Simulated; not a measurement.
Species: the rhodium ion Rh+. Configuration: [Kr] 4d8.

Calculated with a radial shooting solver on a logarithmic mesh with Libxc functionals: Dirac Kohn-Sham, LDA (Slater exchange, Perdew-Wang correlation), spin-unpolarised, spherical densities, point nucleus; open shells are shared between the two j in proportion to 2j + 1.

Energy parts (hartree):
| part | energy |
|---|---|
| total | -4780.12425 |
| kinetic | 4982.13325 |
| electron-nucleus | -11564.81968 |
| Hartree | 1936.50370 |
| exchange-correlation | -133.94152 |

Orbitals (lengths in bohr, moments of r in powers of bohr; r(max) is where P^2 peaks; r(90%) holds 90 % of the orbital's charge):
[
 {"orbital": "1s1/2", "occ.": "2", "eigenvalue (hartree)": "-845.3920", "r(90%)": "0.0586", "<r>": "0.03266", "<r^2>": "0.001441", "r(max)": "0.02120"},
 {"orbital": "2s1/2", "occ.": "2", "eigenvalue (hartree)": "-122.8029", "r(90%)": "0.219", "<r>": "0.1417", "<r^2>": "0.02373", "r(max)": "0.1200"},
 {"orbital": "2p1/2", "occ.": "2", "eigenvalue (hartree)": "-113.7937", "r(90%)": "0.197", "<r>": "0.1204", "<r^2>": "0.01779", "r(max)": "0.09294"},
 {"orbital": "2p3/2", "occ.": "4", "eigenvalue (hartree)": "-108.4874", "r(90%)": "0.204", "<r>": "0.1252", "<r^2>": "0.01913", "r(max)": "0.09703"},
 {"orbital": "3s1/2", "occ.": "2", "eigenvalue (hartree)": "-22.15803", "r(90%)": "0.577", "<r>": "0.3912", "<r^2>": "0.1753", "r(max)": "0.3521"},
 {"orbital": "3p1/2", "occ.": "2", "eigenvalue (hartree)": "-18.62833", "r(90%)": "0.579", "<r>": "0.3835", "<r^2>": "0.1712", "r(max)": "0.3384"},
 {"orbital": "3p3/2", "occ.": "4", "eigenvalue (hartree)": "-17.71514", "r(90%)": "0.595", "<r>": "0.3944", "<r^2>": "0.1808", "r(max)": "0.3482"},
 {"orbital": "3d3/2", "occ.": "4", "eigenvalue (hartree)": "-11.44078", "r(90%)": "0.586", "<r>": "0.3686", "<r^2>": "0.1626", "r(max)": "0.2893"},
 {"orbital": "3d5/2", "occ.": "6", "eigenvalue (hartree)": "-11.26050", "r(90%)": "0.591", "<r>": "0.3721", "<r^2>": "0.1655", "r(max)": "0.2921"},
 {"orbital": "4s1/2", "occ.": "2", "eigenvalue (hartree)": "-3.31700", "r(90%)": "1.43", "<r>": "0.9799", "<r^2>": "1.090", "r(max)": "0.8804"},
 {"orbital": "4p1/2", "occ.": "2", "eigenvalue (hartree)": "-2.24195", "r(90%)": "1.57", "<r>": "1.060", "<r^2>": "1.291", "r(max)": "0.9261"},
 {"orbital": "4p3/2", "occ.": "4", "eigenvalue (hartree)": "-2.09677", "r(90%)": "1.62", "<r>": "1.092", "<r^2>": "1.371", "r(max)": "0.9516"},
 {"orbital": "4d3/2", "occ.": "3.2", "eigenvalue (hartree)": "-0.51792", "r(90%)": "2.48", "<r>": "1.535", "<r^2>": "2.884", "r(max)": "1.141"},
 {"orbital": "4d5/2", "occ.": "4.8", "eigenvalue (hartree)": "-0.50302", "r(90%)": "2.52", "<r>": "1.557", "<r^2>": "2.971", "r(max)": "1.153"},
 {"orbital": "5s1/2", "occ.": "0", "eigenvalue (hartree)": "-0.40824", "r(90%)": "4.31", "<r>": "2.923", "<r^2>": "9.701", "r(max)": "2.498"},
 {"orbital": "5p1/2", "occ.": "0", "eigenvalue (hartree)": "-0.23911", "r(90%)": "5.51", "<r>": "3.684", "<r^2>": "15.54", "r(max)": "3.080"},
 {"orbital": "5p3/2", "occ.": "0", "eigenvalue (hartree)": "-0.22980", "r(90%)": "5.67", "<r>": "3.789", "<r^2>": "16.43", "r(max)": "3.174"},
 {"orbital": "5d3/2", "occ.": "0", "eigenvalue (hartree)": "-0.07247", "r(90%)": "11.8", "<r>": "7.655", "<r^2>": "68.29", "r(max)": "6.197"},
 {"orbital": "5d5/2", "occ.": "0", "eigenvalue (hartree)": "-0.07196", "r(90%)": "11.9", "<r>": "7.719", "<r^2>": "69.40", "r(max)": "6.257"},
 {"orbital": "4f5/2", "occ.": "0", "eigenvalue (hartree)": "-0.03248", "r(90%)": "24.5", "<r>": "16.56", "<r^2>": "309.7", "r(max)": "14.68"},
 {"orbital": "4f7/2", "occ.": "0", "eigenvalue (hartree)": "-0.03248", "r(90%)": "24.5", "<r>": "16.56", "<r^2>": "309.7", "r(max)": "14.68"}
]

The highest occupied level is 4d5/2 at -13.688 eV. For comparison, the ionisation energy in NIST's Atomic Spectra Database is 18.080 eV (semi-empirical). In exact Kohn-Sham theory the highest level is minus the ionisation energy, but local and semilocal functionals leave it too shallow, through self-interaction and a potential that decays too fast; potentials with the right tail come closer. The density falls to 0.001 e/bohr^3 at r = 3.75 bohr.

Beside tabulated values, note that spin-unpolarised runs miss the spin-polarisation part of the exchange energy of open shells.

Cost: the run behind this needed 0.14 s (wall time) on one thread (processor not recorded).
